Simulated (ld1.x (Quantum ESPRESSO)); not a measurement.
# Configuration tests for Pu (Z = 94) (TM)

plutonium, norm-conserving Troullier–Martins (Kleinman–Bylander form), made with ld1.x (Quantum ESPRESSO) 7.5 (PBEsol, fully relativistic). Core [Rn], reference 5f6 6d0 7s1.75 7p0.25. Waves: 7s (bound): rc 2.70 bohr; 7p (bound): rc 4.20 bohr; 6d (bound, empty): rc 2.45 bohr; 5f (bound): rc 1.35 bohr. Local part: all-electron potential smoothed inside 3.55 bohr (lloc = -1). Core correction: a·sin(br)/r model core, default radius (core density twice the valence density).

Open shells are filled in proportion to 2j + 1 (rel_dist='average').

Energies are relative to the spin-unpolarised reference configuration 5f6 6d0 7s1.75 7p0.25; without spin polarisation the order of configurations can differ from experiment.

**Question.** Give the all-electron excitation energy and the error of the potential for: 5f6 6d0 7s2 7p0; 5f6 6d0 7s1 7p0; 5f6 6d0 7s0 7p0; 5f5 6d0 7s2 7p0; 5f6 6d0 7s0 7p1; 5f6 6d1 7s0 7p0; 5f5 6d1 7s1 7p0.

**Answer.**

| valence configuration | charge | ΔE all-electron (eV) | error AE − PS (meV) |
| --- | --- | --- | --- |
| 5f6 6d0 7s2 7p0 | 0 | -0.731 | -0.3 |
| 5f6 6d0 7s1 7p0 | +1 | 5.647 | -1.3 |
| 5f6 6d0 7s0 7p0 | +2 | 17.310 | -70 |
| 5f5 6d0 7s2 7p0 | +1 | 6.288 | +359 |
| 5f6 6d0 7s0 7p1 | +1 | 9.489 | -3.7 |
| 5f6 6d1 7s0 7p0 | +1 | 7.807 | -17 |
| 5f5 6d1 7s1 7p0 | +1 | 7.874 | +14 |

Time and hardware: the run behind this took 3.8 s of wall time on one thread (processor not recorded).
